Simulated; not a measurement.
Level of theory: the program with B3LYP-D3(BJ)/def2-TZVP. No frequencies were computed at this level; a stability line speaks of the orbitals, not of the geometry.

Input:
```yaml
crystal:
  periodic: [false, false, false]
  atoms:
    - { symbol: F, position_ang: [2.467075, 0.656218, 0.106952] }
    - { symbol: Ge, position_ang: [1.664747, -0.976605, -0.099353] }
    - { symbol: Si, position_ang: [-0.616036, -0.058749, -0.022195] }
    - { symbol: H, position_ang: [-0.819043, 1.226462, -0.703753] }
    - { symbol: H, position_ang: [-1.106293, 0.134403, 1.354351] }
    - { symbol: H, position_ang: [-1.590451, -0.981731, -0.636002] }
basis:
  gaussian: { orbitals: def2-tzvp }
hamiltonian:
  xc: b3lyp
  dispersion: d3bj
relax:
  max_steps: 150
```

Output:

```
[...]
938 factors; their error is unknown
mean field evaluation 1: about -67161.2988 eV, gradient 4.5e1 eV
mean field evaluation 2: about -67134.1009 eV, gradient 1.4e2 eV
mean field evaluation 4: about -67164.8108 eV, gradient 7.1e0 eV
mean field evaluation 8: about -67165.1396 eV, gradient 1.4e-1 eV
mean field -67165.13959201 eV, -2468.2733538395 hartree, gradient 5.4e-5 eV, S^2 0.000000; 0 other end points of the search recorded, 0 dependent functions left out
reference -67165.13982317 eV, -2468.2733623345 hartree; 29, 29 occupied and 105, 105 virtual orbitals, 938 factors
relax step   1: F+E_penalty+E_count = -67165.35435795 eV  Δ(F+E_penalty+E_count) = +0.000e0 eV  max|allowed force component| = 9.045e-1 eV/Å  Δτ_max = 0.0000 Å  (26 SCF iters, accepted)
these checks for a lower state are left out or cut short: starts, cluster_reference, orbital_swaps, neighbouring_geometries, increment
938 factors; their error is unknown
mean field evaluation 16: about -67164.9219 eV, gradient 3.5e0 eV
mean field -67165.19750054 eV, -2468.2754819387 hartree, gradient 1.5e-5 eV, S^2 0.000000; 0 other end points of the search recorded, 0 dependent functions left out
reference -67165.19773233 eV, -2468.2754904569 hartree; 29, 29 occupied and 105, 105 virtual orbitals, 938 factors
relax step   2: F+E_penalty+E_count = -67165.41264801 eV  Δ(F+E_penalty+E_count) = -5.829e-2 eV  max|allowed force component| = 5.429e-1 eV/Å  Δτ_max = 0.0693 Å  (33 SCF iters, accepted)
these checks for a lower state are left out or cut short: starts, cluster_reference, orbital_swaps, neighbouring_geometries, increment
938 factors; their error is unknown
mean field -67165.20261973 eV, -2468.2756700657 hartree, gradient 8.7e-6 eV, S^2 0.000000; 0 other end points of the search recorded, 0 dependent functions left out
reference -67165.20285279 eV, -2468.2756786303 hartree; 29, 29 occupied and 105, 105 virtual orbitals, 938 factors
relax step   3: F+E_penalty+E_count = -67165.41629868 eV  Δ(F+E_penalty+E_count) = -3.651e-3 eV  max|allowed force component| = 2.210e-1 eV/Å  Δτ_max = 0.0664 Å  (30 SCF iters, accepted)
these checks for a lower state are left out or cut short: starts, cluster_reference, orbital_swaps, neighbouring_geometries, increment
938 factors; their error is unknown
mean field evaluation 32: about -67165.2094 eV, gradient 1.3e-1 eV
mean field -67165.20940975 eV, -2468.2759195943 hartree, gradient 2.6e-5 eV, S^2 0.000000; 0 other end points of the search recorded, 0 dependent functions left out
reference -67165.20964179 eV, -2468.2759281215 hartree; 29, 29 occupied and 105, 105 virtual orbitals, 938 factors
relax step   4: F+E_penalty+E_count = -67165.42376304 eV  Δ(F+E_penalty+E_count) = -7.464e-3 eV  max|allowed force component| = 1.514e-1 eV/Å  Δτ_max = 0.0575 Å  (30 SCF iters, accepted)
these checks for a lower state are left out or cut short: starts, cluster_reference, orbital_swaps, neighbouring_geometries, increment
938 factors; their error is unknown
mean field -67165.21008101 eV, -2468.2759442627 hartree, gradient 2.1e-5 eV, S^2 0.000000; 0 other end points of the search recorded, 0 dependent functions left out
reference -67165.21031296 eV, -2468.2759527866 hartree; 29, 29 occupied and 105, 105 virtual orbitals, 938 factors
relax step   5: F+E_penalty+E_count = -67165.42461521 eV  Δ(F+E_penalty+E_count) = -8.522e-4 eV  max|allowed force component| = 4.605e-2 eV/Å  Δτ_max = 0.0142 Å  (29 SCF iters, accepted)
these checks for a lower state are left out or cut short: starts, cluster_reference, orbital_swaps, neighbouring_geometries, increment
938 factors; their error is unknown
mean field -67165.21043023 eV, -2468.2759570962 hartree, gradient 2.3e-5 eV, S^2 0.000000; 0 other end points of the search recorded, 0 dependent functions left out
reference -67165.21066253 eV, -2468.2759656329 hartree; 29, 29 occupied and 105, 105 virtual orbitals, 938 factors
relax step   6: F+E_penalty+E_count = -67165.42503130 eV  Δ(F+E_penalty+E_count) = -4.161e-4 eV  max|allowed force component| = 1.550e-2 eV/Å  Δτ_max = 0.0214 Å  (29 SCF iters, accepted)
these checks for a lower state are left out or cut short: starts, cluster_reference, orbital_swaps, neighbouring_geometries, increment
938 factors; their error is unknown
mean field -67165.21084041 eV, -2468.2759721701 hartree, gradient 2.7e-5 eV, S^2 0.000000; 0 other end points of the search recorded, 0 dependent functions left out
reference -67165.21107381 eV, -2468.2759807474 hartree; 29, 29 occupied and 105, 105 virtual orbitals, 938 factors
relax step   7: F+E_penalty+E_count = -67165.42572475 eV  Δ(F+E_penalty+E_count) = -6.934e-4 eV  max|allowed force component| = 1.009e-1 eV/Å  Δτ_max = 0.0708 Å  (30 SCF iters, accepted)
these checks for a lower state are left out or cut short: starts, cluster_reference, orbital_swaps, neighbouring_geometries, increment
938 factors; their error is unknown
mean field evaluation 64: about -67165.2123 eV, gradient 8.0e-6 eV
mean field -67165.21231270 eV, -2468.2760262758 hartree, gradient 8.0e-6 eV, S^2 0.000000; 0 other end points of the search recorded, 0 dependent functions left out
reference -67165.21254667 eV, -2468.2760348740 hartree; 29, 29 occupied and 105, 105 virtual orbitals, 938 factors
relax step   8: F+E_penalty+E_count = -67165.42708211 eV  Δ(F+E_penalty+E_count) = -1.357e-3 eV  max|allowed force component| = 1.561e-2 eV/Å  Δτ_max = 0.0517 Å  (31 SCF iters, accepted)
these checks for a lower state are left out or cut short: starts, cluster_reference, orbital_swaps, neighbouring_geometries, increment
938 factors; their error is unknown
mean field -67165.21157275 eV, -2468.2759990832 hartree, gradient 1.9e-5 eV, S^2 0.000000; 0 other end points of the search recorded, 0 dependent functions left out
reference -67165.21180583 eV, -2468.2760076486 hartree; 29, 29 occupied and 105, 105 virtual orbitals, 938 factors
relax step   9: F+E_penalty+E_count = -67165.42650339 eV  Δ(F+E_penalty+E_count) = +5.787e-4 eV  max|allowed force component| = 2.127e-1 eV/Å  Δτ_max = 0.0870 Å  (29 SCF iters, rejected (line search))
these checks for a lower state are left out or cut short: starts, cluster_reference, orbital_swaps, neighbouring_geometries, increment
938 factors; their error is unknown
mean field -67165.21194522 eV, -2468.2760127711 hartree, gradient 2.3e-5 eV, S^2 0.000000; 0 other end points of the search recorded, 0 dependent functions left out
reference -67165.21217896 eV, -2468.2760213609 hartree; 29, 29 occupied and 105, 105 virtual orbitals, 938 factors
relax step  10: F+E_penalty+E_count = -67165.42686177 eV  Δ(F+E_penalty+E_count) = +2.203e-4 eV  max|allowed force component| = 8.862e-2 eV/Å  Δτ_max = 0.0376 Å  (30 SCF iters, rejected (line search))
these checks for a lower state are left out or cut short: starts, cluster_reference, orbital_swaps, neighbouring_geometries, increment
938 factors; their error is unknown
mean field -67165.21248637 eV, -2468.2760326578 hartree, gradient 2.3e-5 eV, S^2 0.000000; 0 other end points of the search recorded, 0 dependent functions left out
reference -67165.21272031 eV, -2468.2760412551 hartree; 29, 29 occupied and 105, 105 virtual orbitals, 938 factors
relax step  11: F+E_penalty+E_count = -67165.42733479 eV  Δ(F+E_penalty+E_count) = -2.527e-4 eV  max|allowed force component| = 7.279e-3 eV/Å  Δτ_max = 0.0188 Å  (30 SCF iters, accepted)
these checks for a lower state are left out or cut short: starts, cluster_reference, orbital_swaps, neighbouring_geometries, increment
938 factors; their error is unknown
mean field -67165.21147737 eV, -2468.2759955780 hartree, gradient 2.5e-5 eV, S^2 0.000000; 0 other end points of the search recorded, 0 dependent functions left out
reference -67165.21170965 eV, -2468.2760041141 hartree; 29, 29 occupied and 105, 105 virtual orbitals, 938 factors
relax step  12: F+E_penalty+E_count = -67165.42663814 eV  Δ(F+E_penalty+E_count) = +6.967e-4 eV  max|allowed force component| = 1.894e-1 eV/Å  Δτ_max = 0.0976 Å  (30 SCF iters, rejected (line search))
these checks for a lower state are left out or cut short: starts, cluster_reference, orbital_swaps, neighbouring_geometries, increment
938 factors; their error is unknown
mean field evaluation 96: about -67165.2126 eV, gradient 4.5e-5 eV
mean field -67165.21262377 eV, -2468.2760377072 hartree, gradient 2.2e-5 eV, S^2 0.000000; 0 other end points of the search recorded, 0 dependent functions left out
reference -67165.21285738 eV, -2468.2760462923 hartree; 29, 29 occupied and 105, 105 virtual orbitals, 938 factors
relax step  13: F+E_penalty+E_count = -67165.42765085 eV  Δ(F+E_penalty+E_count) = -3.161e-4 eV  max|allowed force component| = 1.378e-2 eV/Å  Δτ_max = 0.0353 Å  (29 SCF iters, accepted)
these checks for a lower state are left out or cut short: starts, cluster_reference, orbital_swaps, neighbouring_geometries, increment
938 factors; their error is unknown
mean field -67165.21258908 eV, -2468.2760364326 hartree, gradient 1.9e-5 eV, S^2 0.000000; 0 other end points of the search recorded, 0 dependent functions left out
reference -67165.21282189 eV, -2468.2760449880 hartree; 29, 29 occupied and 105, 105 virtual orbitals, 938 factors
relax step  14: F+E_penalty+E_count = -67165.42769787 eV  Δ(F+E_penalty+E_count) = -4.702e-5 eV  max|allowed force component| = 6.869e-2 eV/Å  Δτ_max = 0.0419 Å  (33 SCF iters, accepted)
these checks for a lower state are left out or cut short: starts, cluster_reference, orbital_swaps, neighbouring_geometries, increment
938 factors; their error is unknown
mean field -67165.21271453 eV, -2468.2760410426 hartree, gradient 1.7e-5 eV, S^2 0.000000; 0 other end points of the search recorded, 0 dependent functions left out
reference -67165.21294740 eV, -2468.2760496005 hartree; 29, 29 occupied and 105, 105 virtual orbitals, 938 factors
relax step  15: F+E_penalty+E_count = -67165.42782234 eV  Δ(F+E_penalty+E_count) = -1.245e-4 eV  max|allowed force component| = 3.146e-2 eV/Å  Δτ_max = 0.0036 Å  (24 SCF iters, accepted)
these checks for a lower state are left out or cut short: starts, cluster_reference, orbital_swaps, neighbouring_geometries, increment
938 factors; their error is unknown
mean field -67165.21279625 eV, -2468.2760440460 hartree, gradient 1.8e-5 eV, S^2 0.000000; 0 other end points of the search recorded, 0 dependent functions left out
reference -67165.21302896 eV, -2468.2760525979 hartree; 29, 29 occupied and 105, 105 virtual orbitals, 938 factors
relax step  16: F+E_penalty+E_count = -67165.42788035 eV  Δ(F+E_penalty+E_count) = -5.801e-5 eV  max|allowed force component| = 2.195e-3 eV/Å  Δτ_max = 0.0090 Å  (32 SCF iters, accepted)
these checks for a lower state are left out or cut short: starts, cluster_reference, orbital_swaps, neighbouring_geometries, increment
938 factors; their error is unknown
mean field -67165.21279367 eV, -2468.2760439510 hartree, gradient 2.0e-5 eV, S^2 0.000000; 0 other end points of the search recorded, 0 dependent functions left out
reference -67165.21302607 eV, -2468.2760524915 hartree; 29, 29 occupied and 105, 105 virtual orbitals, 938 factors
relax step  17: F+E_penalty+E_count = -67165.42787724 eV  Δ(F+E_penalty+E_count) = +3.110e-6 eV  max|allowed force component| = 1.025e-2 eV/Å  Δτ_max = 0.0153 Å  (30 SCF iters, rejected (line search))
these checks for a lower state are left out or cut short: starts, cluster_reference, orbital_swaps, neighbouring_geometries, increment
938 factors; their error is unknown
mean field evaluation 128: about -67164.9634 eV, gradient 1.3e-3 eV
mean field -67165.21285694 eV, -2468.2760462760 hartree, gradient 1.7e-5 eV, S^2 0.000000; 0 other end points of the search recorded, 0 dependent functions left out
reference -67165.21308950 eV, -2468.2760548225 hartree; 29, 29 occupied and 105, 105 virtual orbitals, 938 factors
relax step  18: F+E_penalty+E_count = -67165.42788703 eV  Δ(F+E_penalty+E_count) = -6.674e-6 eV  max|allowed force component| = 5.974e-3 eV/Å  Δτ_max = 0.0076 Å  (32 SCF iters, accepted)
these checks for a lower state are left out or cut short: starts, cluster_reference, orbital_swaps, neighbouring_geometries, increment
938 factors; their error is unknown
mean field -67165.21284731 eV, -2468.2760459224 hartree, gradient 2.0e-5 eV, S^2 0.000000; 0 other end points of the search recorded, 0 dependent functions left out
reference -67165.21307959 eV, -2468.2760544586 hartree; 29, 29 occupied and 105, 105 virtual orbitals, 938 factors
relax step  19: F+E_penalty+E_count = -67165.42790175 eV  Δ(F+E_penalty+E_count) = -1.472e-5 eV  max|allowed force component| = 2.771e-3 eV/Å  Δτ_max = 0.0144 Å  (30 SCF iters, accepted)
938 factors; their error is unknown
mean field -67165.21284731 eV, -2468.2760459224 hartree, gradient 2.0e-5 eV, S^2 0.000000; 1 other end points of the search recorded, 0 dependent functions left out
reference -67165.21307959 eV, -2468.2760544586 hartree; 29, 29 occupied and 105, 105 virtual orbitals, 938 factors
Total energy: -67165.42813403 eV, -2468.2839575633 hartree
Atom 0 at     2.382197     0.591307     0.389588 Å, force    -0.001185    -0.002134    -0.001082 eV/Å
Atom 1 at     1.705273    -0.896303    -0.312981 Å, force    -0.000525     0.002771     0.001245 eV/Å
Atom 2 at    -0.658404    -0.066961    -0.064280 Å, force     0.002093    -0.000732    -0.001045 eV/Å
Atom 3 at    -0.821400     1.196956    -0.830627 Å, force    -0.000325    -0.001268     0.000563 eV/Å
Atom 4 at    -0.935067     0.214831     1.369278 Å, force    -0.000344    -0.000021    -0.000038 eV/Å
Atom 5 at    -1.672600    -1.039832    -0.550978 Å, force     0.000286     0.001385     0.000356 eV/Å
Dipole moment:    -0.075220    -0.354817    -0.162996 e Å
```

Cost: about 60 core-seconds (a rough figure).
